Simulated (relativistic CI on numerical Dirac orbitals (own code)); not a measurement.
Computed by Dirac-Coulomb-Breit CI, separate exchange-only KLI orbitals for each configuration, model QED, unscaled Slater integrals (own radial code, finite nucleus).

CI space (outside the closed core [Ne]): 3s, 3p, 3d, 4s, 4p, 4d, 4f, 5s, 5p, 5d, 5f, 5g, 6s, 6p, 6d, 7s, 7p. Levels of other configurations are missing.

At this charge energies of transitions that change n are usually good to better than 1 %, and those within a shell (Δn = 0) to a few per cent.

Outline of the computed level scheme of Bh XCVII. Lowest level of each configuration: 3s ²S1/2 at 0.0 eV; 3p ²P°1/2 at 291.4 eV; 3d ²D3/2 at 2968.2 eV; 4s ²S1/2 at 8372.9 eV; 4p ²P°1/2 at 8490.1 eV; 4d ²D3/2 at 9572.8 eV; 4f ²F°5/2 at 9821.4 eV; 5s ²S1/2 at 12032.4 eV; 5p ²P°1/2 at 12090.1 eV.

Some strong electric-dipole decays among the lowest 15 levels: 4f ²F°7/2 → 3d ²D5/2 (1.2e+15 s⁻¹); 4f ²F°5/2 → 3d ²D3/2 (1.2e+15 s⁻¹); 4d ²D5/2 → 3p ²P°3/2 (6.0e+14 s⁻¹); 4p ²P°1/2 → 3s ²S1/2 (4.3e+14 s⁻¹); 4s ²S1/2 → 3p ²P°3/2 (3.9e+14 s⁻¹); 4d ²D3/2 → 3p ²P°1/2 (3.6e+14 s⁻¹); 5p ²P°1/2 → 3s ²S1/2 (2.3e+14 s⁻¹); 5s ²S1/2 → 3p ²P°3/2 (1.6e+14 s⁻¹).

The run behind this needed 1.5 s of wall time on one thread (processor not recorded).
